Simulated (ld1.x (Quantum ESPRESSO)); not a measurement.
# Pseudopotential generation for radon: RRKJ, Wu–Cohen, fully relativistic.

Input for ld1.x (Quantum ESPRESSO) 7.5:

```
&input
   title='Rn', zed=86., rel=2, dft='WC', iswitch=3,
   config='[Rn] 6d-2', rel_dist='average',
   nld=5, rlderiv=1.65, eminld=-4.0, emaxld=5.0, deld=0.02
 /
 &inputp
   pseudotype=2, tm=.false., lloc=0,
   nlcc=.false.,
   file_pseudopw='Rn.UPF', file_wfcaegen='ae.wfc', file_wfcncgen='nc.wfc', file_beta='beta', file_chi='chi'
 /
3
6P  2  1   6.00   0.00  1.50  1.50  0.0
6D  3  2  -2.00   0.35  1.30  1.30  0.0
6S  1  0   2.00   0.00  1.45  1.45  0.0
 &test
   configts(1)='6s2 6p6'
 /
```

Command:

```bash
ld1.x < Rn.in > Rn.out
```

Resulting log (shortened: banner, matrices, multipoles, cross overlaps and the repeated all-electron block are left out):

```
[... start of the log left out ...]
     s(4D/4D) =  1.000000  <r> =   0.3924  <r2> =    0.1777  r(max) =   0.3572
     s(4D/4D) =  1.000000  <r> =   0.4034  <r2> =    0.1876  r(max) =   0.3663
     s(6S/6S) =  1.000000  <r> =   1.8672  <r2> =    3.9261  r(max) =   1.6416
     s(5D/5D) =  1.000000  <r> =   1.0584  <r2> =    1.2829  r(max) =   0.9237
     s(5D/5D) =  1.000000  <r> =   1.0935  <r2> =    1.3706  r(max) =   0.9471
     s(4F/4F) =  1.000000  <r> =   0.4044  <r2> =    0.1938  r(max) =   0.3192
     s(4F/4F) =  1.000000  <r> =   0.4102  <r2> =    0.1992  r(max) =   0.3232
     s(6P/6P) =  1.000000  <r> =   2.2310  <r2> =    5.6861  r(max) =   1.8835
     s(6P/6P) =  1.000000  <r> =   2.5881  <r2> =    7.6968  r(max) =   2.1343

     ------------------------ End of All-electron run ------------------------

     --------------------- Generating NC pseudopotential ---------------------

      Generating local pot.: lloc=0, matching radius rcloc =   1.4500

     Fully relativistic calculation: |psi|^2

     Wfc 6P LC norm =  0.99988455 SC norm =  0.00011458 missing  0.00000088

     Wfc 6P LC norm =  0.99991554 SC norm =  0.00007327 missing  0.00001119

      Wfc   6P  rcut= 1.485  Estimated cut-off energy=       75.95 Ry
      This function has    0 nodes for 0 < r <    1.485
     Message from routine compute phi:
     negative determinant

      ld=   1.721006 f2ae -1.750137 faenor  0.080312
           1        1286        1285   99.052766564757192

 %%%%%%%%%%%%%%%%%%%%%%%%%%%%%%%%%%%%%%%%%%%%%%%%%%%%%%%%%%%%%%%%%%%%%%%%%%%%%%
     Error in routine compute_chi (1):
     n is too large
 %%%%%%%%%%%%%%%%%%%%%%%%%%%%%%%%%%%%%%%%%%%%%%%%%%%%%%%%%%%%%%%%%%%%%%%%%%%%%%

     stopping ...
```

The run stopped because the Bessel-function wave could not be built (negative determinant in compute_phi), and the routine for χ then failed on it.

The run took about 0.18 s on one core of a shared server CPU.
